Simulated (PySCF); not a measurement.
Isomers of C7H16Si2, one GFN2-xTB conformer each. Single-point energies are computed at PBE0/pcSseg-1 (PySCF, gas phase, no added dispersion term), electronic only.

Task: Rank them by PBE0/pcSseg-1 energy, lowest first (kcal/mol).
A. `[CH2:1]=[CH:2][C@@H:3]1[CH2:4][C@@H:5]1[C@@H:6]([SiH3:7])[CH2:8][SiH3:9]` with C1–C2–C3–C4 -150°, C4–C5–C6–Si7 68°, C5–C6–C8–Si9 64°
B. `[CH3:1][CH2:2][CH2:3][C:4]1=[C:5]([CH2:6][SiH3:7])[CH2:8][SiH2:9]1` with C1–C2–C3–C4 65°, C2–C3–C4–C5 -130°, C4–C5–C6–Si7 -91°
C. `[CH3:1][SiH:2]([CH3:3])[CH2:4][CH2:5][C:6]#[C:7][CH2:8][SiH3:9]` with C1–Si2–C4–C5 173°, Si2–C4–C5–C6 73°
D. `[CH:1]#[C:2][C@@:3]([CH3:4])([CH2:5][SiH3:6])[CH2:7][SiH2:8][CH3:9]` with C2–C3–C5–Si6 63°, C2–C3–C7–Si8 -179°, C3–C7–Si8–C9 -179°
E. `[CH2:1]=[CH:2][CH2:3][C:4]1([SiH2:5][CH2:6][SiH3:7])[CH2:8][CH2:9]1` with C1–C2–C3–C4 -122°, C2–C3–C4–Si5 65°, C3–C4–Si5–C6 -77°, C4–Si5–C6–Si7 -178°
F. `[CH2:1]1[CH2:2][CH2:3][CH:4]([SiH:5]2[CH2:6][SiH2:7][CH2:8]2)[CH2:9]1` with C3–C4–Si5–C6 64°, C9–C1–C2–C3 5°, C1–C2–C3–C4 21°, C2–C3–C4–Si5 -164°, C4–Si5–C6–Si7 108°

Result: F (0.0), B (32.3), C (38.1), E (40.7), A (53.1), D (55.3).

As drawn, the lowest has a four-membered ring, which the highest lacks; the highest has a C≡C bond and a quaternary carbon, which the lowest lacks. Neighbours under 2.5 kcal/mol apart (C=C[C@@H]1C[C@@H]1[C@@H]([SiH3])C[SiH3] and C#C[C@@](C)(C[SiH3])C[SiH2]C) can change places with a better method, another conformer or zero-point energy. GFN2-xTB itself gives, in the same order: 0.0, 7.7, 28.3, 21.1, 15.3, 27.4. Both levels put the same isomer lowest; measured from each level's own lowest isomer, the values differ by up to 37.8 kcal/mol (C=C[C@@H]1C[C@@H]1[C@@H]([SiH3])C[SiH3]: 15.3 against 53.1).

Task: Which frontier levels, dipoles and rotational constants go with these structures?

Result: 
```tsv
SMILES	HOMO (eV, PBE0/pcSseg-1)	LUMO (eV)	dipole (D)	A, B, C (MHz)
C1CCC([SiH]2C[SiH2]C2)C1	-7.55	0.27	0.66	2419, 646.4, 612.3
CCCC1=C(C[SiH3])C[SiH2]1	-6.68	0.17	0.59	1457, 728.8, 565.2
C[SiH](C)CCC#CC[SiH3]	-6.98	0.70	0.38	1686, 530.1, 439.1
C=CCC1([SiH2]C[SiH3])CC1	-7.47	0.24	1.22	1478, 702.6, 535.7
C=C[C@@H]1C[C@@H]1[C@@H]([SiH3])C[SiH3]	-6.88	0.15	0.48	1293, 872.2, 581.7
C#C[C@@](C)(C[SiH3])C[SiH2]C	-7.65	0.76	0.70	1351, 747.9, 609.0
```

Cost: 6 timed runs behind this (PBE0/pcSseg-1 NMR shielding; inputs of 25 atoms) needed 40 s to 3.2 min of wall time each (median 2 min), on one thread of various AMD EPYC, Arm Neoverse and Intel Xeon processors (where recorded). Some hosts were shared, so the times are rough.
